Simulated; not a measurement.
Basis sets compared for Tm(fmdH)3 (C₃H₉N₆Tm). The state is a triplet with charge 0. Geometry PBE0-D4/def2-SVP. The program on 4 threads of Intel Xeon on a shared host; times are rough, and most runs start from earlier orbitals.

```xyz
19

Tm    0.010   -0.020   -0.005
N     0.081    1.730    1.527
C    -1.149    2.104    1.230
N    -1.799    1.407    0.317
H     0.548    2.294    2.225
H    -1.621    2.974    1.731
H    -2.741    1.721    0.123
N     1.497   -1.546    0.928
C     0.513   -2.282    1.411
N    -0.723   -1.890    1.168
H     2.429   -1.880    1.140
H     0.719   -3.197    2.002
H    -1.448   -2.477    1.560
N     1.257    0.912   -1.734
C     0.634    0.183   -2.640
N    -0.285   -0.668   -2.220
H     1.946    1.557   -2.096
H     0.873    0.282   -3.719
H    -0.741   -1.203   -2.948
```

In the def2 sets Tm takes a core potential; there is no spin–orbit coupling. With an open 4f shell the SCF may have ended on a state above the lowest.

```json
{"level": "PBE-D4/def2-SVP", "functions": "252", "energy (Eh)": "-1533.4793", "HOMO (eV)": "-4.48", "LUMO (eV)": "-4.26", "wall time": "46 s"}
{"level": "PBE0-D4/def2-SVP", "functions": "252", "energy (Eh)": "-1533.2004", "HOMO (eV)": "-5.95", "LUMO (eV)": "-0.97", "wall time": "1.8 min"}
```

Estimate the rows for PBE-D4/def2-TZVP (with forces), PBE0-D4/def2-TZVP.


| level | functions | energy (Eh) | HOMO (eV) | LUMO (eV) | wall time |
| --- | --- | --- | --- | --- | --- |
| PBE-D4/def2-TZVP (with forces) | 429 | -1534.0266 | -4.77 | -4.54 | 2.8 min |
| PBE0-D4/def2-TZVP | 429 | -1533.7388 | -6.17 | -1.15 | 5.4 min |
